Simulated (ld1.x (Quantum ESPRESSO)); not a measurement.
# Pseudopotential generation for curium: PAW, LDA (PZ), scalar-relativistic.

```
Element                 : Cm
Generator               : ld1.x (Quantum ESPRESSO) 7.5
Type                    : PAW
Functional              : LDA (PZ)
Relativity              : scalar-relativistic
Frozen core             : [Xe] 4f14 5d10
Valence charge          : 18
Reference configuration : 5f7 6s2 6p6 6d1 7s0 7p0 (charge +2)
Partial waves           : 6s (bound): rcut 1.70, rcutus 2.15 bohr; 7s (bound, empty): rcut 1.70, rcutus 2.15 bohr; 6p (bound): rcut 2.35, rcutus 2.50 bohr; 7p (bound, empty): rcut 2.35, rcutus 2.50 bohr; 6d (bound): rcut 1.80, rcutus 2.10 bohr; 6d channel at 1.2 Ry: rcut 1.80, rcutus 2.10 bohr; 5f (bound): rcut 1.30, rcutus 1.40 bohr; 5f channel at 1.85 Ry: rcut 1.30, rcutus 1.40 bohr
Local potential         : all-electron potential smoothed inside 1.50 bohr (lloc = -1)
Core correction         : Bessel-smoothed model core inside 0.75 bohr
Augmentation charge     : PSQ, inside the norm-conserving radii
```

Task: Does this generation succeed?

Result: No. ld1.x (Quantum ESPRESSO) 7.5 stopped with "compute_chi: n is too large": near the origin the numerical χ = (ε − T − V_loc)φ did not join its small-r series within 0.05 bohr.

Run time: a run of the calculation behind this lasted 0.79 s of wall time on one thread (processor not recorded).
